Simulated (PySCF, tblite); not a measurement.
Isomers of C6H6F2N (doublet state), one GFN2-xTB conformer each. Single-point energies are computed at B3LYP/pcH-1 (PySCF, gas phase, no added dispersion term), electronic only. GFN2-xTB treats the open shell by occupation alone, and not every SCF solution was tested for stability.

Task: Rank them by B3LYP/pcH-1 energy, lowest first (kJ/mol).
A. `[CH2:1][C@@H:2]([F:3])/[C:4]([C:5]#[N:6])=[CH:7]/[CH2:8][F:9]` (doublet state) with H–C1–C2–F3 163° and -29°, C1–C2–C4–C5 79°, C4–C7–C8–F9 -157°
B. `[F:1][CH:2]([F:3])[C:4]1=[N:5][C:6]1[CH:7]1[CH2:8][CH2:9]1` (doublet state) with F1–C2–C4–N5 -74°, N5–C6–C7–C8 -151°

Result: A (0.0), B (138.4).

As drawn, the higher has a three-membered ring and two fluorines on one carbon, which the lower lacks. GFN2-xTB itself gives, in the same order: 0.0, 45.9. Both levels put the same isomer lowest.

Task: What happens when harmonic zero-point energies from GFN2-xTB frequencies are added?

Result: 
```tsv
SMILES	ZPE (kJ/mol)	electronic (kJ/mol)	with ZPE (kJ/mol)
[CH2][C@@H](F)/C(C#N)=C/CF	266.8	0.0	0.0
FC(F)C1=N[C]1C1CC1	276.1	138.4	147.6
```

The zero-point energies span 9.3 kJ/mol. The order is unchanged.

Wall-clock times with 15 atoms in the input: PySCF (2 runs), 68 s to 1.7 min each. They ran on one thread of Arm Neoverse V1 or Arm Neoverse V2. The hosts were shared with other jobs.
